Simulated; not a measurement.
Born–Oppenheimer molecular dynamics of ClH₅SSn (8 atoms, charge 0, multiplicity 1). It starts at the highest image of a converged band. Of that band: Beside the main top the profile has a ripple of under 15 meV (maxima at images 2, 5), which may be a very shallow well or noise. Neighbouring images differ by up to 2.7 eV, so the band resolves the path poorly. A vibrational analysis at the climbing image gives one clearly imaginary mode, 1881i cm⁻¹: a first-order saddle point.

Level of theory: RHF/def2-SVP.

```yaml
ensemble: NVE (velocity Verlet)
time_step: 0.5 fs
steps_asked: 200
starting_velocities_drawn_for: 100 K
seed: 11887
```

Frames 0.5 fs apart, positions in Å, forces in eV/Å.

Velocities at 40 fs (Å/ps):

```
Sn -0.60 5.89 -1.67
H 9.94 -24.42 -6.55
H -2.83 23.64 23.63
H 8.40 17.79 18.49
Cl 1.15 -6.90 3.15
S 0.73 -13.14 2.20
H 0.73 -46.42 -6.60
H -9.61 -3.67 -13.02
```

```xyz
8
Properties=species:S:1:pos:R:3:forces:R:3 time_fs=40 energy_less_start_eV=-0.823 T=1162
Sn 0.089 -0.165 -0.154 0.35 1.34 0.04
H 0.783 -0.006 1.491 -0.36 -0.02 -0.95
H 1.285 0.677 -1.014 -0.01 0.07 -0.31
H -1.431 0.519 0.074 -0.38 0.11 -0.10
Cl -0.599 -1.629 -2.083 0.48 0.17 1.38
S 0.709 -2.709 1.234 0.84 -2.55 2.06
H -0.454 -3.347 1.380 0.07 -0.17 -0.07
H 1.263 -3.150 2.489 -0.98 1.05 -2.05
8
Properties=species:S:1:pos:R:3:forces:R:3 time_fs=40.5 energy_less_start_eV=-0.873 T=1225
Sn 0.088 -0.162 -0.155 0.32 1.29 0.05
H 0.788 -0.019 1.487 -0.36 -0.01 -0.93
H 1.283 0.689 -1.003 0.01 0.08 -0.36
H -1.427 0.528 0.083 -0.38 0.10 -0.11
Cl -0.599 -1.632 -2.081 0.49 0.21 1.40
S 0.709 -2.715 1.235 0.55 -2.58 1.90
H -0.454 -3.370 1.376 0.26 -0.06 -0.10
H 1.257 -3.151 2.480 -0.88 0.98 -1.85
8
Properties=species:S:1:pos:R:3:forces:R:3 time_fs=41 energy_less_start_eV=-0.931 T=1300
Sn 0.088 -0.159 -0.156 0.27 1.24 0.03
H 0.791 -0.031 1.480 -0.35 -0.01 -0.89
H 1.282 0.701 -0.992 0.02 0.09 -0.41
H -1.425 0.537 0.092 -0.37 0.08 -0.12
Cl -0.598 -1.635 -2.079 0.50 0.26 1.42
S 0.710 -2.722 1.236 0.23 -2.56 1.62
H -0.453 -3.394 1.373 0.43 0.04 -0.12
H 1.249 -3.149 2.467 -0.74 0.86 -1.54
8
Properties=species:S:1:pos:R:3:forces:R:3 time_fs=41.5 energy_less_start_eV=-0.991 T=1376
Sn 0.088 -0.156 -0.157 0.21 1.20 -0.01
H 0.794 -0.043 1.471 -0.33 -0.01 -0.83
H 1.280 0.714 -0.983 0.03 0.10 -0.44
H -1.423 0.547 0.100 -0.35 0.06 -0.14
Cl -0.597 -1.639 -2.078 0.51 0.30 1.44
S 0.710 -2.729 1.238 -0.11 -2.49 1.22
H -0.451 -3.417 1.369 0.58 0.13 -0.14
H 1.239 -3.145 2.450 -0.54 0.70 -1.10
8
Properties=species:S:1:pos:R:3:forces:R:3 time_fs=42 energy_less_start_eV=-1.042 T=1442
Sn 0.088 -0.153 -0.158 0.14 1.18 -0.07
H 0.796 -0.056 1.460 -0.30 -0.02 -0.75
H 1.279 0.726 -0.974 0.02 0.10 -0.47
H -1.422 0.556 0.109 -0.31 0.04 -0.16
Cl -0.597 -1.642 -2.076 0.52 0.34 1.46
S 0.711 -2.736 1.239 -0.48 -2.36 0.67
H -0.447 -3.440 1.365 0.69 0.21 -0.16
H 1.228 -3.140 2.430 -0.29 0.50 -0.53
8
Properties=species:S:1:pos:R:3:forces:R:3 time_fs=42.5 energy_less_start_eV=-1.078 T=1487
Sn 0.087 -0.150 -0.159 0.05 1.16 -0.17
H 0.798 -0.068 1.448 -0.26 -0.02 -0.64
H 1.278 0.739 -0.967 0.01 0.10 -0.49
H -1.421 0.566 0.117 -0.27 0.01 -0.18
Cl -0.596 -1.646 -2.074 0.53 0.38 1.48
S 0.711 -2.744 1.241 -0.86 -2.16 -0.01
H -0.442 -3.463 1.360 0.77 0.27 -0.17
H 1.216 -3.133 2.409 0.02 0.26 0.17
8
Properties=species:S:1:pos:R:3:forces:R:3 time_fs=43 energy_less_start_eV=-1.090 T=1503
Sn 0.087 -0.147 -0.159 -0.04 1.16 -0.29
H 0.798 -0.080 1.434 -0.21 -0.03 -0.51
H 1.277 0.752 -0.961 0.00 0.09 -0.51
H -1.421 0.576 0.124 -0.21 -0.02 -0.20
Cl -0.595 -1.649 -2.072 0.54 0.42 1.50
S 0.711 -2.751 1.242 -1.24 -1.91 -0.81
H -0.435 -3.485 1.355 0.80 0.30 -0.17
H 1.204 -3.126 2.389 0.37 -0.01 0.99
8
Properties=species:S:1:pos:R:3:forces:R:3 time_fs=43.5 energy_less_start_eV=-1.081 T=1492
Sn 0.087 -0.144 -0.160 -0.14 1.16 -0.44
H 0.799 -0.093 1.419 -0.14 -0.04 -0.37
H 1.275 0.765 -0.955 -0.03 0.08 -0.51
H -1.422 0.586 0.131 -0.16 -0.06 -0.22
Cl -0.594 -1.652 -2.069 0.55 0.45 1.52
S 0.712 -2.759 1.244 -1.59 -1.63 -1.66
H -0.426 -3.506 1.349 0.79 0.30 -0.16
H 1.194 -3.118 2.370 0.73 -0.27 1.84
8
Properties=species:S:1:pos:R:3:forces:R:3 time_fs=44 energy_less_start_eV=-1.060 T=1466
Sn 0.086 -0.141 -0.161 -0.25 1.17 -0.61
H 0.798 -0.105 1.402 -0.07 -0.05 -0.20
H 1.274 0.779 -0.952 -0.06 0.06 -0.51
H -1.423 0.595 0.137 -0.10 -0.09 -0.24
Cl -0.593 -1.656 -2.067 0.55 0.49 1.53
S 0.712 -2.767 1.245 -1.87 -1.36 -2.43
H -0.415 -3.527 1.344 0.74 0.28 -0.15
H 1.184 -3.112 2.357 1.05 -0.51 2.61
8
Properties=species:S:1:pos:R:3:forces:R:3 time_fs=44.5 energy_less_start_eV=-1.045 T=1449
Sn 0.086 -0.138 -0.162 -0.36 1.19 -0.80
H 0.798 -0.118 1.386 0.01 -0.06 -0.03
H 1.273 0.792 -0.949 -0.10 0.04 -0.50
H -1.425 0.604 0.143 -0.04 -0.12 -0.26
Cl -0.593 -1.659 -2.065 0.56 0.52 1.55
S 0.712 -2.775 1.246 -2.01 -1.13 -3.01
H -0.403 -3.547 1.338 0.65 0.23 -0.13
H 1.178 -3.106 2.349 1.28 -0.67 3.18
8
Properties=species:S:1:pos:R:3:forces:R:3 time_fs=45 energy_less_start_eV=-1.054 T=1460
Sn 0.086 -0.134 -0.163 -0.46 1.22 -1.01
H 0.798 -0.131 1.369 0.09 -0.08 0.16
H 1.271 0.806 -0.948 -0.14 0.01 -0.49
H -1.426 0.614 0.148 0.02 -0.16 -0.27
Cl -0.592 -1.662 -2.062 0.57 0.55 1.56
S 0.712 -2.783 1.247 -1.96 -0.98 -3.25
H -0.388 -3.566 1.331 0.53 0.14 -0.11
H 1.174 -3.102 2.349 1.36 -0.72 3.41
8
Properties=species:S:1:pos:R:3:forces:R:3 time_fs=45.5 energy_less_start_eV=-1.093 T=1511
Sn 0.086 -0.131 -0.164 -0.57 1.25 -1.22
H 0.798 -0.144 1.353 0.18 -0.10 0.34
H 1.269 0.820 -0.947 -0.18 -0.02 -0.47
H -1.428 0.622 0.153 0.07 -0.19 -0.28
Cl -0.591 -1.665 -2.059 0.57 0.58 1.57
S 0.711 -2.791 1.248 -1.72 -0.91 -3.10
H -0.373 -3.585 1.324 0.39 0.04 -0.08
H 1.174 -3.100 2.357 1.27 -0.65 3.24
```

Of the whole run (100 fs, mean temperature of the second half 2800 K): The conserved energy stayed within 0.33 meV per atom of its start (net change -0.12 meV per atom), so the integration is sound. The kinetic energy rose, since the run started high on the potential surface and went downhill. It ends in pieces (ClH3Sn + H2S), so much of that is their flight and rotation, not heat. A run of 0.1 ps of so small a system gives no equilibrium averages. The orbitals stay closed-shell, which can raise the energy where a bond breaks towards radicals; this wasn't checked here.

Time of the run: 5.5 min on 1 thread of Arm Neoverse V2, on a shared host, peak memory 0.18 GiB.
